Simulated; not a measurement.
PBE exchange is replaced step by step with exact exchange (0 % is PBE, 25 % PBE0; no dispersion term), basis def2-SVP. System: Co tetraethynylporphyrin (C₂₈H₁₂CoN₄). Total charge 0; doublet. Geometry: PBE-D4/def2-SVP, each spin state at its own.

Geometry of the doublet:

```xyz
45

C    -5.253    2.948   -0.990
C    -4.198    2.357   -0.788
C    -2.969    1.668   -0.556
C    -2.264    1.157   -1.659
C    -2.730    1.300   -3.014
C    -1.800    0.689   -3.810
C    -0.781    0.180   -2.928
N    -1.064    0.467   -1.603
C     0.346   -0.517   -3.394
C     0.491   -0.726   -4.799
C     0.612   -0.904   -6.006
C     1.337   -1.014   -2.530
C     2.493   -1.732   -3.004
C     3.226   -2.057   -1.896
C     2.508   -1.532   -0.763
N     1.344   -0.890   -1.151
C     2.967   -1.673    0.558
C     4.195   -2.364    0.788
C     5.250   -2.958    0.985
C     2.264   -1.158    1.660
C     2.732   -1.298    3.015
C     1.805   -0.683    3.810
C     0.784   -0.176    2.929
N     1.066   -0.467    1.604
C    -0.343    0.520    3.395
C    -0.488    0.733    4.799
C    -0.614    0.916    6.005
C    -1.336    1.014    2.531
C    -2.493    1.729    3.005
C    -3.229    2.051    1.898
C    -2.510    1.527    0.764
N    -1.344    0.888    1.152
H    -6.183    3.470   -1.169
H    -3.656    1.810   -3.296
H    -1.784    0.579   -4.899
H     0.718   -1.061   -7.070
H     2.695   -1.948   -4.058
H     4.172   -2.603   -1.826
H     6.180   -3.481    1.159
H     3.659   -1.809    3.297
H     1.791   -0.569    4.899
H    -0.725    1.076    7.068
H    -2.695    1.946    4.059
H    -4.177    2.594    1.829
Co    0.000   -0.001    0.001
```

Single mean-field runs in def2-SVP are fitted with def2-universal-jkfit. At PBE with 50 % exact exchange/def2-SVP the charge 0 doublet is spin-contaminated (final ⟨S²⟩ up to 0.90, 0.75 for a pure state).

HOMO and LUMO are taken over both spins.

```tsv
exact exchange (%)	HOMO (eV)	LUMO (eV)	gap (eV)	⟨S²⟩	quartet − doublet (kJ/mol)
0	-4.78	-3.96	0.82	0.765	64.4
10	-5.33	-3.14	2.19	0.760	38.6
15	-5.46	-3.05	2.41	0.758	26.3
25	-5.74	-2.88	2.86	0.756	3.3
35	-6.02	-2.71	3.31	0.755	-17.4
50	-6.45	-2.44	4.00	0.899	-43.4
```

Fit a straight line to the column «quartet − doublet (kJ/mol)» against the share of exact exchange and predict its value at 5 %.

With x = exact exchange (%) and y = quartet − doublet (kJ/mol): mean x = 22.5, mean y = 11.97; Σ(x − x̄)(y − ȳ) = -3532, Σ(x − x̄)² = 1638; slope b = -2.156, intercept a = ȳ − b·x̄ = 60.48. The residuals of the fitted rows reach 3.9. At x = 5 the line gives 60.48 + (-2.156 × 5) = 49.7; the run gave 51.4, 1.7 more than the line.

Timing: 14 timed runs behind this (inputs of 45 atoms) took 11 to 34 s of wall time each (median 18 s), on one NVIDIA H100 GPU, with 2 threads of AMD EPYC 7R13. Launch command: `dft run in.yaml --threads 2 --pin off --events-out ev --progress --plain --max-ram 32768MiB --backend cuda --devices 0, --max-vram 18GiB`. The hosts and some GPUs were shared with other jobs. The program was a development build.
